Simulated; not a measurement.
Program: an electronic-structure code. Geometries: PBE0-D4/def2-TZVP. ΔE: electronic, gas phase. CBS: MP2 limit from def2 TZ/QZ plus the TZ coupled-cluster correction, frozen cores. Each species was taken in one conformer, which may not be the lowest.

`NC[SiH]([SiH3])S` + `CNCF` → `F[SiH]([SiH3])S` + `CNCCN`  (formal exchange of groups at the Si–C bond)

`NC[SiH]([SiH3])S`:

```xyz
14

N     2.300   -0.496    0.755
C     0.870   -0.372    0.983
Si   -0.049   -0.362   -0.661
Si   -2.337    0.038   -0.376
S     0.770    1.149   -1.960
H     2.630    0.247    0.151
H     2.820   -0.442    1.622
H     0.510   -1.250    1.535
H     0.562    0.510    1.569
H     0.201   -1.625   -1.402
H    -2.530    1.432    0.111
H    -3.052   -0.117   -1.670
H    -2.936   -0.891    0.621
H     0.242    2.180   -1.278
```

`CNCF`:

Z-matrix (Å, degrees):
```
C
N 1 1.449
H 1 1.096 2 113.8
H 1 1.093 2 109.0 3 120.6
H 1 1.091 2 109.5 3 -121.9
C 2 1.397 1 116.4 3 -64.1
H 2 1.010 1 112.3 3 66.8
F 6 1.411 2 113.7 1 63.1
H 6 1.092 2 110.4 1 -177.9
H 6 1.093 2 110.2 1 -55.3
```

`F[SiH]([SiH3])S`:

Cartesian coordinates in Å:
```
F -1.663 0.363 1.458
Si -0.250 0.698 0.775
Si 0.537 -1.232 -0.285
S -0.413 2.295 -0.616
H 0.638 1.231 1.837
H 1.935 -0.996 -0.729
H 0.495 -2.408 0.623
H -0.315 -1.498 -1.475
H -0.964 1.547 -1.587
```

`CNCCN`:

Cartesian coordinates in Å:
```
C 0.214 -0.477 2.079
N -0.178 -0.591 0.692
C -0.145 0.666 -0.025
C -0.439 0.445 -1.501
N 0.496 -0.421 -2.195
H 0.115 -1.444 2.575
H 1.266 -0.182 2.137
H -0.368 0.265 2.650
H -1.110 -0.984 0.632
H -0.845 1.415 0.389
H 0.863 1.087 0.083
H -0.475 1.411 -2.012
H -1.444 0.014 -1.599
H 0.655 -1.243 -1.622
H 1.394 0.041 -2.282
```

```tsv
species	CCSD/CBS(def2) energy (Eh)
`NC[SiH]([SiH3])S`	-1074.08655
`CNCF`	-234.16845
`F[SiH]([SiH3])S`	-1078.79141
`CNCCN`	-229.52630
```

Task: Work out ΔE.

Result: ΔE = (-1078.79141) + (-229.52630) − (-1074.08655) − (-234.16845) = -0.06271 Eh = -164.6 kJ/mol. CCSD(T)/CBS gives -162.2 kJ/mol.

Largest T1 diagnostic among the species: 0.013.

From PBE to PBE0 (25 % exact exchange), in def2-TZVPP and without D4, ΔE moves by −6.1 kJ/mol. The D4 term adds +3.9 kJ/mol with B3LYP and +2.3 kJ/mol with PBE0; it sums over pairs of atoms, weighted by their polarisabilities, and B3LYP, whose exchange is more repulsive, gets the larger term.

B3LYP here is the variant with VWN-RPA as its local correlation; programs differ in this.

Wall times of runs on species here (9 to 15 atoms): PBE0-D4/def2-TZVPP single point (4 runs), 2.5 to 3.6 s each on 2 to 4 threads, plus one NVIDIA H100 GPU for one of the runs; PBE0-D4/def2-TZVP relaxation (4 runs), 18 to 36 s each on 2 to 4 threads, plus one NVIDIA H100 GPU for one of the runs; CCSD(T)/def2-TZVPP single point (4 runs), 7 s to 15 min each on 2 to 4 threads, plus one NVIDIA H100 GPU for one of the runs; PBE0-D4/def2-TZVP vibrational analysis (3 runs), 1.8 to 2.6 min each on 2 to 4 threads. They ran on various AMD EPYC, Arm Neoverse and Intel Xeon processors (where recorded). Some hosts and some GPUs were shared, and the program was a development build.
